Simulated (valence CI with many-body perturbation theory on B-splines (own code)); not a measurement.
## Level structure of Og¹¹²⁺

Calculated by valence CI with perturbative core correlation (CI+MBPT): four valence electrons over a frozen Dirac-Fock core [He], radial functions for each j: 11 s, 11 p, 10 d, 8 f, 5 g, 2 h, with the one-electron correlation potential Σ1 (screened to all orders), the two-electron term Σ2, the three-electron term Σ3, Breit, model QED; selected single and double excitations, second order for the rest, scaled by the run's own slope (own B-spline code, finite nucleus).

The last digits are not significant, and no measured levels were compared; by estimate large intervals hold to a few tenths of a per cent, small ones and those within an open d or f shell to about a per cent. Among the levels kept, up to 1500 cm⁻¹ of a level comes from second order outside the variational space, and about a tenth of that is noise between levels of different J, which matters for small intervals. The start configuration was taken from a lighter ion of the sequence.

Levels 1 to 45 of 47, with energies above the lowest level, (2s^2 2p1/2^2) J=0. "Leading %" is the weight of the configuration and term that name the level; weights of strongly mixed levels are sums over their largest components and can fall short. In the jj column 3d3/2^4 stands for four electrons in 3d with j = 3/2.

```csv
No.,Configuration,Term,J,E (eV),Leading %,Second component,Leading jj
1,2s2.2p2,3P,0,0,67,33 % 2s2.2p2 1S,2s^2 2p1/2^2 (100 %)
2,2s2.2p2,3P,1,15253,100,,2s^2 2p1/2 2p3/2 (100 %)
3,2s2.2p2,1D,2,15258,66,34 % 2s2.2p2 3P,2s^2 2p1/2 2p3/2 (100 %)
4,2s.2p3,3P°,2,15687,50,23 % 2s.2p3 5S°,2s 2p1/2^2 2p3/2 (100 %)
5,2s.2p3,1P°,1,15871,33,28 % 2s.2p3 3D°,2s 2p1/2^2 2p3/2 (100 %)
6,2s2.2p2,3P,2,30698,65,33 % 2s2.2p2 1D,2s^2 2p3/2^2 (98 %)
7,2s2.2p2,1S,0,30831,66,33 % 2s2.2p2 3P,2s^2 2p3/2^2 (98 %)
8,2s.2p3,5S°,2,30947,52,44 % 2s.2p3 3D°,2s 2p1/2 2p3/2^2 (100 %)
9,2s.2p3,3D°,3,30974,100,,2s 2p1/2 2p3/2^2 (100 %)
10,2s.2p3,3P°,0,31163,100,,2s 2p1/2 2p3/2^2 (100 %)
11,2s.2p3,1D°,2,31191,74,22 % 2s.2p3 3D°,2s 2p1/2 2p3/2^2 (100 %)
12,2s.2p3,3P°,1,31197,57,28 % 2s.2p3 1P°,2s 2p1/2 2p3/2^2 (100 %)
13,2s.2p3,3S°,1,31199,47,37 % 2s.2p3 3D°,2s 2p1/2 2p3/2^2 (100 %)
14,2p4,3P,2,31665,66,32 % 2p4 1D,2p1/2^2 2p3/2^2 (98 %)
15,2p4,1S,0,31799,65,33 % 2p4 3P,2p1/2^2 2p3/2^2 (98 %)
16,2s2.2p.3s,3P°,0,36047,99,,2s^2 2p1/2 3s (99 %)
17,2s2.2p.3s,3P°,1,36047,67,33 % 2s2.2p.3s 1P°,2s^2 2p1/2 3s (100 %)
18,2s2.2p.3p,3D,1,36148,74,22 % 2s2.2p.3p 1P,2s^2 2p1/2 3p1/2 (100 %)
19,2s2.2p.3p,3P,0,36293,63,32 % 2s2.2p.3p 1S,2s^2 2p1/2 3p1/2 (95 %)
20,2s.2p2.3s,5P,1,36456,38,33 % 2s.2p2.3s 3S,2s 2p1/2^2 3s (100 %)
21,2s.2p2.3s,3P,0,36570,63,31 % 2s.2p2.3s 1S,2s 2p1/2^2 3s (95 %)
22,2s.2p2.3p,3P°,1,36586,33,19 % 2s.2p2.3p 5D°,2s 2p1/2^2 3p1/2 (100 %)
23,2s.2p2.3p,3P°,0,36600,55,38 % 2s.2p2.3p 5D°,2s 2p1/2^2 3p1/2 (99 %)
24,2s2.2p.3p,3D,2,40708,50,33 % 2s2.2p.3p 1D,2s^2 2p1/2 3p3/2 (100 %)
25,2s2.2p.3p,3P,1,40713,50,30 % 2s2.2p.3p 3S,2s^2 2p1/2 3p3/2 (100 %)
26,2s2.2p.3d,3F°,2,40825,75,20 % 2s2.2p.3d 1D°,2s^2 2p1/2 3d3/2 (100 %)
27,2s2.2p.3d,3D°,1,40848,50,33 % 2s2.2p.3d 1P°,2s^2 2p1/2 3d3/2 (99 %)
28,2s.2p2.3p,3P°,2,41119,38,17 % 2s.2p2.3p 5P°,2s 2p1/2^2 3p3/2 (100 %)
29,2s.2p2.3p,3D°,1,41140,28,22 % 2s.2p2.3p 1P°,2s 2p1/2^2 3p3/2 (99 %)
30,2s.2p2.3d,3D,2,41237,30,16 % 2s.2p2.3d 3F,2s 2p1/2^2 3d3/2 (100 %)
31,2s.2p2.3d,3D,1,41239,50,32 % 2s.2p2.3d 5F,2s 2p1/2^2 3d3/2 (100 %)
32,2s2.2p.3d,3F°,3,41682,45,33 % 2s2.2p.3d 1F°,2s^2 2p1/2 3d5/2 (100 %)
33,2s2.2p.3d,3P°,2,41682,48,36 % 2s2.2p.3d 3D°,2s^2 2p1/2 3d5/2 (100 %)
34,2s.2p2.3d,3D,3,42077,40,15 % 2s.2p2.3d 5D,2s 2p1/2^2 3d5/2 (100 %)
35,2s.2p2.3d,3D,2,42102,27,23 % 2s.2p2.3d 3F,2s 2p1/2^2 3d5/2 (100 %)
36,2s.2p3,3P°,2,46556,50,22 % 2s.2p3 5S°,2s 2p3/2^3 (100 %)
37,2s.2p3,1P°,1,46740,34,27 % 2s.2p3 3D°,2s 2p3/2^3 (100 %)
38,2p4,3P,1,47053,100,,2p1/2 2p3/2^3 (100 %)
39,2p4,1D,2,47058,67,33 % 2p4 3P,2p1/2 2p3/2^3 (100 %)
40,2s2.2p.4s,3P°,0,47926,100,,2s^2 2p1/2 4s (100 %)
41,2s2.2p.4s,3P°,1,47930,67,33 % 2s2.2p.4s 1P°,2s^2 2p1/2 4s (100 %)
42,2s2.2p.4p,3D,1,47967,74,22 % 2s2.2p.4p 1P,2s^2 2p1/2 4p1/2 (100 %)
43,2s2.2p.4p,3P,0,48009,67,33 % 2s2.2p.4p 1S,2s^2 2p1/2 4p1/2 (100 %)
44,2s.2p2.4s,5P,1,48331,38,33 % 2s.2p2.4s 3S,2s 2p1/2^2 4s (100 %)
45,2s.2p2.4s,3P,0,48360,67,33 % 2s.2p2.4s 1S,2s 2p1/2^2 4s (100 %)
```

Where two levels of one J and parity lie close, their mixing, g and order are uncertain.

The ionisation energy to 2s2.2p 2P°_1/2 of the next ion comes out as 61402 eV. All 47 levels together are meant to be complete up to 49276 eV.

Run time: the calculation behind this took 2.2 min (wall time) on one thread of Arm Neoverse V2. The host was shared with other jobs, which can slow a run.
